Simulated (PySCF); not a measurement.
One of the candidates below gave these computed data.

| technique | computed result |
| --- | --- |
| Triplet | lowest triplet excitation (Tamm–Dancoff): 3.64 eV [TDA B3LYP/def2-SVPD] |
| Rotational structure | rotational constants A, B, C: 2.345, 1.834, 1.118 GHz [GFN2-xTB] |
| UV, first state | lowest singlet excitation: 4.07 eV (305 nm, f = 0.008) [TDDFT B3LYP/def2-SVPD] |
| Dipole | 4.57 D [B3LYP/def2-SVPD] |
| UV, strongest line | among the 8 lowest singlet transitions: S6 at 5.76 eV (215 nm, f = 0.016) [TDDFT B3LYP/def2-SVPD] |
| Polarisability | 100.8 au [B3LYP/def2-SVPD] |

Gas-phase values; electronic properties from PySCF, density fitting. Levels stand in brackets. The structure is a single GFN2-xTB conformer in the gas phase; no vibrational or solvent corrections.

**Question.** Which candidate is it?
A. `CN(C)P1(=S)C=C1`
B. `CN(C)P1C=C1`
C. `C=P1(N(C)C)C=C1`

**Answer.** A. It is `CN(C)P1(=S)C=C1`. Numbering: `[CH3:1][N:2]([CH3:3])[P:4]1(=[S:5])[CH:6]=[CH:7]1`. S1 is mainly HOMO→LUMO (weight 0.93); the largest Löwdin shares of the orbital it empties are 0.58 on the sulfur bonded to P, 0.16 on the phosphorus bonded to 2 C, N and S, 0.10 on an alkene CH carbon and 0.09 on an alkene CH carbon, of the orbital it fills 0.39 on an alkene CH carbon, 0.38 on an alkene CH carbon and 0.06 on each of 2 atoms of one kind (vinylic hydrogen). The optimised geometry has point group C1 and is an asymmetric top.

The others, at the same levels:
- `CN(C)P1C=C1` fails: its computed lowest triplet excitation (Tamm–Dancoff) is 3.92 eV (against 3.64 eV), static isotropic polarisability is 80.0 au (against 100.8 au) and rotational constant A is 5.367 GHz (against 2.345 GHz).
- `C=P1(N(C)C)C=C1` fails: its computed lowest singlet excitation is 3.25 eV (381 nm, f = 0.012) (against 4.07 eV), lowest triplet excitation (Tamm–Dancoff) is 2.74 eV (against 3.64 eV) and strongest line among the 8 lowest singlet transitions is S2 at 4.35 eV (285 nm, f = 0.098) (against S6 at 5.76 eV).

Each candidate is one conformer, not necessarily the lowest. The conformers computed, where there is a choice (atom-mapped SMILES and torsion angles):
- `[CH3:1][N:2]([CH3:3])[P:4]1(=[S:5])[CH:6]=[CH:7]1`: C1–N2–P4–S5 179°
- `[CH3:1][N:2]([CH3:3])[P:4]1[CH:5]=[CH:6]1`: C1–N2–P4–C5 -91°
- `[CH2:1]=[P:2]1([N:3]([CH3:4])[CH3:5])[CH:6]=[CH:7]1`: C1–P2–N3–C4 153°

Time and hardware: 3 timed runs behind this (TDDFT B3LYP/def2-SVPD; inputs of 14 to 17 atoms) took 22 to 99 s of wall time each, on one thread of Arm Neoverse V2 (where recorded). Some hosts were shared with other jobs, which can slow a run.
